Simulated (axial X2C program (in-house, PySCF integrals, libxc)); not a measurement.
## LvO: from the spin-free to the two-component result

Calculated with an in-house relativistic program for diatomic molecules. Spin-free means the one-electron spin-free X2C Hamiltonian; two-component (2c) means X2C with spin–orbit coupling and atomic mean-field two-electron Coulomb and Gaunt terms, so the difference of the two also holds small scalar two-electron terms. Basis: Lv dyall-cv3z [14s16p11d8f1g], O dyall-av3z [7s6p3d2f] (cores contracted in-house); Gaussian nuclei, density fitting, unrestricted open shells. Masses: Lv 293 u (mass number), O 15.995 u.

Spin-free state: M_S = 1, Λ = 0 (beyond evenly filled blocks: π+α, π-α); fragments Lv + O.

| level | Re (Å) | ωe (cm⁻¹) | De (eV) | μ (D) |
| --- | --- | --- | --- | --- |
| PBE0 | 2.019 | 710.2 | 3.175 | -4.29 |
| LDA | 2.030 | 687.3 | 5.019 | -3.86 |

Dipoles are positive if O is the positive end.

Two-component determinant lowest at the distance of the search:

Ω = 0 (closed shell); fragments Lv + O.

```
level  Re (Å)  ωe (cm⁻¹)  De (eV)  μ (D)
 PBE0   2.101      618.7    2.622  -6.65
  LDA   2.109      601.6    4.527  -6.06
```

Problem. From the two tables, how do the constants change at the PBE0 level (2c against spin-free)?

Solution. At the PBE0 level Re goes up by 0.082 Å and ωe decreases by 91.5 cm⁻¹; De is not compared, since the atomic limits differ or miss part of their spin–orbit lowering.

Occupations by symmetry block were frozen at the best pattern of an incomplete PBE0 search. The closed shell is kept restricted, so the energy runs too high when the bond is stretched far. De is counted from the lowest determinant-based energies of the atoms at the same level, without counterpoise correction. In 2c an atomic determinant is not the ground J level, so De misses part of the atomic spin–orbit lowering. This holds for PBE0, LDA. Other states lie close and PBE0, whose exact exchange favours high spin, may order them wrongly; the determinant shown need not be the ground state. The nearest other spin-free determinant of the search, M_S = 0, Λ = 2, lies 0.68 eV up at the distance of the search. Without a current term, density functionals place determinants with orbital angular momentum somewhat too high. The 2c closed shell (π1/2)² is the Ω = 0⁺ component of the spin-free π² triplet, mixed with the ¹Σ⁺ state; no single spin-free determinant represents it.

Run times: 4 timed runs behind this (inputs of 2 atoms) took 4.5 to 14 s of wall time each, on one thread of Intel Xeon at 2.3 GHz. The hosts were shared with other jobs.
